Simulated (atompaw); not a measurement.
## Building the PAW (atompaw) potential for W (Z = 74) (PBE, scalar-relativistic).

| Property | Result |
| --- | --- |
| Element | W |
| Generator | atompaw 4.2.0.5 |
| Type | PAW |
| Functional | PBE |
| Relativity | scalar-relativistic |
| Frozen core | [Kr] 4d10 4f14 5s2 |
| Valence charge | 12 |
| Reference configuration | 5p6 5d3 6s0 6p0 (charge +3) |
| Partial waves | 6s (bound, empty); 6s channel at -0.6 Ry; 5p (bound); 6p (bound, empty); 5d (bound); 5d channel at 1.75 Ry |
| Local potential | troulliermartins scheme with l = 3 at -0.5 Ry, radius 2.30 bohr |
| Core correction | smooth core density matched at 1.20 bohr |
| Augmentation charge | sinc compensation charge, radius 2.30 bohr; PAW radius 2.35 bohr; waves and projectors: bloechl |

**Question.** Estimate the cutoffs (Ry, on a coarse ladder) from which the occupation-weighted sum of valence levels, in a spherical-Bessel basis at the reference potential, stays within 10 and 1 mRy of its value at 400 Ry.

**Answer.** 35 Ry and 50 Ry.

**Question.** What does a ghost test show?

**Answer.** Ghost state, extra bound levels that the all-electron valence spectrum of the same l lacks: s at -59.8 eV. A true bound ghost makes a file unfit for plane-wave use.

**Question.** Is the overlap operator S = 1 + Σ q|β⟩⟨β| positive definite (Bessel basis up to 400 Ry)?

**Answer.** Barely: its lowest eigenvalue is 0.003 (s channel).

Timing: the atompaw run behind this took 17 s (wall time) on one thread (processor not recorded).
